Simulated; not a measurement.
Reactions of `O=C(S)N[SiH3]`.

Computed with an electronic-structure code on PBE0-D4/def2-TZVP structures; ΔE is electronic, products minus reactants. CBS: MP2 limit from def2 TZ/QZ plus the TZ coupled-cluster correction, frozen cores. This one scheme is used for every species, atoms too. DFT in def2-TZVPP. B3LYP here is the variant with VWN-RPA as its local correlation; programs differ in this. No spin–orbit coupling; open shells (•) take unrestricted orbitals. Spin–orbit coupling would lower the free atoms: a little for C, O, S, Si. For Mg outer-core shells are correlated without core-valence functions, so the limit isn't a true one: a few kJ/mol of doubt a bond, and 10 to 20 or more in all where bonds break to atoms. Each species was taken in one conformer, which may not be the lowest.

```
                                                          reaction  CCSD(T)/CBS(def2) (kJ/mol)
                  `O=C(S)N[SiH3]` → C• + 5 H• + N• + O• + S• + Si•                        3572
                     `O=C(S)N[SiH3]` + NH₃ → `NC(=O)N[SiH3]` + H₂S                           ?
                                 `O=C(S)N[SiH3]` → `NC(=S)[SiH2]O`                         -59
                         `O=C(S)N[SiH3]` + H₂ → `O=CN[SiH3]` + H₂S                         -44
`O=C(S)N[SiH3]` + `C[S][Mg][OH]` → `C[S][Mg][O][SiH3]` + `NC(=O)S`                         -69
```

Fill in the missing values. (Estimate.)

The program gave: `O=C(S)N[SiH3]` + NH₃ → `NC(=O)N[SiH3]` + H₂S: -28.8 kJ/mol.

Largest T1 diagnostic: 0.017, for `NC(=S)[SiH2]O`.

Wall times of runs on species here (2 to 11 atoms): PBE0-D4/def2-TZVPP single point (10 runs), 0.05 to 6 s each on 2 to 4 threads; PBE0-D4/def2-TZVP vibrational analysis (7 runs), 0.15 s to 1.8 min each on 2 threads, plus one NVIDIA H100 GPU for one of the runs. They ran on various AMD EPYC, Arm Neoverse and Intel Xeon processors (where recorded). Some hosts and some GPUs were shared, and the program was a development build.
